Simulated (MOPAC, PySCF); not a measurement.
[W(CH3)6], neutral singlet in the gas phase. 

Z-matrix (Å, degrees):
```
W
C 1 2.1354
H 2 1.1068 1 117.88
H 2 1.1106 3 108.72 1 127.09
H 2 1.1161 3 108.44 4 116.90
C 1 2.1354 2 96.02 3 -77.02
H 6 1.1068 1 117.83 2 -173.58
H 6 1.1106 7 108.72 1 127.13
H 6 1.1161 7 108.43 8 116.90
C 1 2.1355 2 96.00 3 -173.69
H 10 1.1068 1 117.87 2 -76.98
H 10 1.1106 11 108.72 1 127.08
H 10 1.1161 11 108.44 12 116.89
C 1 2.2017 2 128.75 3 109.32
H 14 1.1048 1 117.16 2 -100.51
H 14 1.1106 15 108.96 1 125.21
H 14 1.1133 15 108.55 16 117.21
C 1 2.2017 2 76.12 3 51.48
H 18 1.1048 1 117.16 2 172.95
H 18 1.1107 19 108.96 15 98.83
H 18 1.1133 19 108.56 20 117.22
C 1 2.2018 2 134.88 3 -0.65
H 22 1.1048 1 117.17 2 88.38
H 22 1.1106 23 108.95 15 161.12
H 22 1.1133 23 108.56 24 117.21
```
Charge 0, spin multiplicity 1.

All levels are single points at this geometry (PBE-D3(BJ)/def2-SVP); Pople sets use spherical d functions. Orbital energies aren't observables, and empty levels follow the basis.

B3LYP-D3(BJ)/def2-TZVP in PySCF gives dipole (D) = 1.57.

**Question.** Estimate the dipole (D) from each of these levels: PBE-D3(BJ)/def2-TZVP in PySCF; TPSSh-D3(BJ)/def2-TZVP in PySCF; B3LYP/6-31G* (LANL2DZ on W) in PySCF; B3LYP/LANL2DZ in PySCF; BP86/6-31G* (LANL2DZ on W) in PySCF; M06-2X/6-31G* (LANL2DZ on W) in PySCF; HF/6-31G* (LANL2DZ on W) in PySCF; PM7 in MOPAC.

**Answer.** 
```json
[
 {"level": "PBE-D3(BJ)/def2-TZVP in PySCF", "dipole (D)": "1.64"},
 {"level": "TPSSh-D3(BJ)/def2-TZVP in PySCF", "dipole (D)": "1.58"},
 {"level": "B3LYP/6-31G* (LANL2DZ on W) in PySCF", "dipole (D)": "1.40"},
 {"level": "B3LYP/LANL2DZ in PySCF", "dipole (D)": "1.36"},
 {"level": "BP86/6-31G* (LANL2DZ on W) in PySCF", "dipole (D)": "1.50"},
 {"level": "M06-2X/6-31G* (LANL2DZ on W) in PySCF", "dipole (D)": "1.39"},
 {"level": "HF/6-31G* (LANL2DZ on W) in PySCF", "dipole (D)": "1.09"},
 {"level": "PM7 in MOPAC", "dipole (D)": "2.39"}
]
```
